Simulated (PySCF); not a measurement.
A PySCF script (with the pyscf-properties extension) for the NMR shieldings of `C=C(C)C[SeH]`, C$_{4}$H$_{8}$Se, on a GFN2-xTB geometry:

```python
import basis_set_exchange as bse
import numpy as np
from pyscf import gto, dft
from pyscf.prop import nmr

atoms = """
C    -0.727227    0.969203    1.043658
C    -0.331458    0.212432    0.029971
C    -1.114386   -0.957396   -0.474814
C     0.957209    0.470906   -0.669611
Se    2.365320   -0.832322   -0.126004
H    -1.656724    0.789463    1.555583
H    -0.142150    1.804016    1.391840
H    -0.482305   -1.845926   -0.481489
H    -1.442910   -0.775959   -1.497978
H    -1.985369   -1.146304    0.145933
H     0.873091    0.324473   -1.748081
H     1.355515    1.463743   -0.460366
H     2.327006   -0.475843    1.273630
"""
names = dict.fromkeys(["C", "Se", "H"], "pcSseg-1")
basis = {el: gto.basis.parse(bse.get_basis(n, elements=[el], fmt="nwchem")) for el, n in names.items()}
mol = gto.M(atom=atoms, basis=basis, charge=0, verbose=0)
mf = dft.RKS(mol, xc="PBE0")
mf.grids.level = 2
mf.grids.alignment = dft.numint.BLKSIZE   # the property module wants whole blocks of grid points
mf.conv_tol = 1e-9
mf.kernel()

calc = nmr.RKS(mf)   # GIAO
C = mf.mo_coeff
Co = C[:, mf.mo_occ > 0]
resp = mf.gen_response(singlet=True, hermi=2)
def vind(x):   # induced exchange potential for any number of trial vectors
    d = np.einsum("pi,xij,qj->xpq", C, 2 * x.reshape(-1, C.shape[1], Co.shape[1]), Co, optimize=True)
    return np.einsum("xpq,pi,qj->xij", resp(d - d.transpose(0, 2, 1)), C, Co, optimize=True).ravel()
mo1, _ = nmr.rhf.solve_mo1(calc, with_cphf=vind)
sigma = calc.kernel(mo1)
for i, s in enumerate(sigma):   # ppm
    w = np.linalg.eigvalsh((s + s.T) / 2)
    print("%2d %-2s iso %8.1f  s11 %8.1f  s22 %8.1f  s33 %8.1f" % (i, mol.atom_pure_symbol(i), w.mean(), *w))
```

**Question.** What are the results?

**Answer.** 
```
 0 C  iso     69.3  s11    -31.4  s22     94.7  s33    144.6
 1 C  iso     30.7  s11    -94.4  s22     25.7  s33    160.7
 2 C  iso    163.8  s11    145.5  s22    158.6  s33    187.3
 3 C  iso    149.1  s11    131.5  s22    145.1  s33    170.8
 4 Se iso   1699.2  s11   1230.4  s22   1536.1  s33   2331.2
 5 H  iso     26.7  s11     23.8  s22     25.1  s33     31.1
 6 H  iso     26.6  s11     23.0  s22     25.2  s33     31.6
 7 H  iso     28.8  s11     23.5  s22     30.8  s33     32.3
 8 H  iso     30.1  s11     26.1  s22     27.9  s33     36.1
 9 H  iso     30.0  s11     26.0  s22     28.3  s33     35.6
10 H  iso     29.3  s11     24.6  s22     27.6  s33     35.8
11 H  iso     27.8  s11     21.5  s22     27.2  s33     34.8
12 H  iso     30.0  s11     21.4  s22     26.9  s33     41.6
```

These numbers come from an equivalent density-fitted implementation of the same equations, which agrees with the script to about 0.01 ppm for H and up to a few tenths of a ppm for heavy atoms, so last digits may differ.

Relativistic effects, spin–orbit coupling among them, are left out; they matter for Se and for the light atoms bonded to it.

Size and cost of the density-fitted run: 149 basis functions, 15 s wall time on 1 thread of an AMD EPYC 9R14, shared host; peak memory 0.68 GiB.
